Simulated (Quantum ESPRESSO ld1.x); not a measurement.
The berkelium ion Bk0.25+, 96.75 electrons, occupied as [Rn] 5f7.75 6d1 7s2 (fractional occupations, a model configuration). Calculated with ld1.x of Quantum ESPRESSO 7.5: scalar-relativistic Kohn-Sham, PBEsol, spin-unpolarised, spherical densities, point nucleus.

Normalised radial functions P(r) = r R(r), r in bohr:

r               6p
0.0005174   0.0010
0.0006072   0.0012
0.0007125   0.0016
0.0008361   0.0021
0.0009812   0.0027
0.001142    0.0034
0.00134     0.0043
0.001573    0.0056
0.001846    0.0072
0.002166    0.0092
0.002542    0.0118
0.002983    0.0151
0.003501    0.0192
0.004108    0.0244
0.004783    0.0305
0.005613    0.0385
0.006587    0.0481
0.00773     0.0598
0.009071    0.0735
0.01064     0.0893
0.01249     0.1069
0.01466     0.1256
0.0172      0.1441
0.02003     0.1597
0.0235      0.1715
0.02758     0.1747
0.03236     0.1654
0.03798     0.1392
0.04457     0.0933
0.0523      0.0278
0.06138    -0.0526
0.07203    -0.1366
0.08385    -0.2034
0.0984     -0.2386
0.1155     -0.2178
0.1355     -0.1309
0.159       0.0117
0.1866      0.1740
0.219       0.2997
0.257       0.3306
0.3016      0.2329
0.3511      0.0338
0.412      -0.2232
0.4835     -0.4289
0.5674     -0.4879
0.6658     -0.3539
0.7814     -0.0552
0.9169      0.3176
1.076       0.6539
1.263       0.8680
1.47        0.9260
1.725       0.8494
2.024       0.6816
2.376       0.4832
2.788       0.3034
3.272       0.1680
3.839       0.0811
4.505       0.0335
5.287       0.0115
6.155       0.0034
7.223       0.0008
8.476       0.0001
9.947       0.0000
11.67       0.0000

6p: eigenvalue -28.980 eV, 4 radial nodes at r = 0.0554, 0.157, 0.359, 0.801 bohr, <r> = 1.64 bohr, 90 % of the charge inside 2.38 bohr.

Time and hardware: the run behind this took 1.9 s of wall time on one thread (processor not recorded).
